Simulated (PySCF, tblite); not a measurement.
Compound: C₄H₁₂NP₃.
SMILES with atom numbers: `[CH3:1][N:2]([CH3:3])/[P:4]=[P:5]/[CH2:6][CH2:7][PH2:8]` (hydrogens: H9, H10, H11 on C1; H12, H13, H14 on C3; H15, H16 on C6; H17, H18 on C7; H19, H20 on P8)

The geometry is computed with GFN2-xTB (gas phase).

Task: List the bond lengths, angles and torsions at this level.

Result: 
| bond | length (pm) | order |
| --- | --- | --- |
| C1–N2, N2–C3 | 144.2 | single |
| N2–P4 | 167.4 | single |
| P4=P5 | 204.2 | double |
| P5–C6 | 187.2 | single |
| C6–C7 | 151.7 | single |
| C7–P8 | 186.1 | single |
| C1–H9 and 5 like bonds | 109.2 | single |
| C6–H15, C6–H16 | 109.6 | single |
| C7–H17, C7–H18 | 109.5 | single |
| P8–H19, P8–H20 | 139.5 | single |

Bonds in one row agree within 1 pm and their mean is given. Orders are formal, as drawn. A selection of angles:
| angle | degrees |
| --- | --- |
| N2–C1–H9 | 109.5 |
| N2–C1–H11 | 111.5 |
| H9–C1–H10 | 109.3 |
| H9–C1–H11 | 107.6 |
| C1–N2–C3 | 116.1 |
| C1–N2–P4 | 123.8 |
| C3–N2–P4 | 119.3 |
| N2–P4–P5 | 102.7 |
| P4–P5–C6 | 100.3 |
| P5–C6–C7 | 117.5 |
| P5–C6–H15 | 105.8 |
| C7–C6–H15 | 110.1 |
| H15–C6–H16 | 106.4 |
| C6–C7–P8 | 113.7 |
| C6–C7–H17 | 110.7 |
| P8–C7–H17 | 107.1 |
| H17–C7–H18 | 107.0 |
| C7–P8–H19 | 95.5 |
| H19–P8–H20 | 91.7 |

Torsions: C1–N2–P4–P5 -1° (synperiplanar); N2–P4–P5–C6 176° (antiperiplanar); P4–P5–C6–C7 -5° (synperiplanar); P5–C6–C7–P8 -178° (antiperiplanar). The mirror-image conformer, all signs reversed, is as good.

N2 (nitrogen bonded to 2 C and P) is almost planar (angles 123.8°, 119.3° and 116.1°, sum 359.1°, 0.08 Å off the plane of its three neighbours). Of the pairs four or more bonds apart, P5···H9 is among the closest relative to their van der Waals radii: 2.69 Å, 90 % of the sum of Bondi's values. P8 (phosphine phosphorus) is pyramidal (angles 95.6°, 95.5° and 91.7°, sum 282.8°, 0.81 Å off the plane of its three neighbours).

Point group: C1 (no symmetry element, even within 0.4 Å). Its GFN2-xTB frequencies are all real (lowest 39 cm⁻¹). The numbers are those of one conformer (C1–N2–P4–P5 -1°, P4–P5–C6–C7 -5°, P5–C6–C7–P8 -178°, C6–C7–P8–H -46° and 46°). 3 starts were optimised and ended at 0.00, 0.98 and 1.08 kcal/mol (GFN2-xTB); the lowest of these is shown.

Timing: one of the runs behind this, the PBE0/pcSseg-1 NMR shielding run (20 atoms in its input), took 1.8 min (wall time) on one thread (processor not recorded).
